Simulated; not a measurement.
Two structures of CH5BBrN, singlet, reached by relaxing down either side of one saddle point (PBE0-D4/def2-TZVP). Energies are electronic, without zero-point energy. Basis: def2-TZVPP and def2-QZVPP; cores frozen in the correlated methods. Filled d shells of the heavier atoms are correlated. The def2 sets are not built for correlating such inner shells, so the correlated values are less sure here. Extrapolation: Hartree–Fock as exp(−7.88 √X), correlation as X^−2.97. First:

```xyz
9
angstrom
B 0.0628 -0.4736 -0.0870
Br 1.0966 -2.0645 -0.5495
N -1.2874 -0.6608 0.1656
H -1.7376 -1.5586 0.1203
C 0.7885 0.9074 -0.0236
H -1.8961 0.1015 0.4108
H 1.2545 1.1397 -0.9852
H 1.6004 0.8793 0.7087
H 0.1181 1.7295 0.2399
```

Second:

| atom | x (Å) | y (Å) | z (Å) |
| --- | --- | --- | --- |
| B1 | -0.4115 | 0.4431 | 0.1656 |
| Br2 | 0.1805 | -3.2243 | -0.5747 |
| N3 | -1.3976 | -0.3121 | 0.2599 |
| H4 | -0.4625 | -1.9724 | -0.2235 |
| C5 | 0.8580 | 1.2811 | 0.0214 |
| H6 | -2.3049 | -0.6914 | 0.3987 |
| H7 | 1.2850 | 1.1621 | -0.9768 |
| H8 | 1.6082 | 0.9732 | 0.7528 |
| H9 | 0.6448 | 2.3408 | 0.1767 |

(1) Which bonds change from the first to the second?

(2) Give the saddle point's structure and its height above each. (To be estimated.)

The T1 diagnostic stays at or below 0.013. The end structure is not quite a true minimum (one mode of 30i cm⁻¹).

Results:

(1) CH₅BBrN ([CH3][B]([NH2])[Br]) → CH₄BN ([CH3][B][NH]) + HBr; bonds formed: Br2–H4; bonds broken: B1–Br2, N3–H4.

(2) By the calculation: 60.53 kcal/mol above the first and 11.85 kcal/mol above the second (CCSD(T) at an estimated basis limit (MP2 extrapolated from triple and quadruple zeta, plus CCSD(T) − MP2 in triple zeta)).
B1  (-0.346, 0.211, 0.111)
Br2  (0.560, -2.631, -0.548)
N3  (-1.369, -0.576, 0.204)
H4  (-0.833, -1.631, -0.084)
C5  (0.857, 1.116, -0.004)
H6  (-2.344, -0.504, 0.427)
H7  (1.280, 1.040, -1.008)
H8  (1.619, 0.818, 0.719)
H9  (0.575, 2.157, 0.184)
(Å)

Labels in which every atom is bracketed show which atoms are joined, not bond orders.

For scale, one of the runs: CCSD(T)/def2-TZVPP, 211 basis functions, launched by `dft run in.yaml --threads 4 --pin off --events-out ev --progress --plain --max-ram 9574MiB`. Hardware: 4 CPU threads of an Arm Neoverse V1, shared host. Wall time 92 s; peak host memory 3.1 GiB.
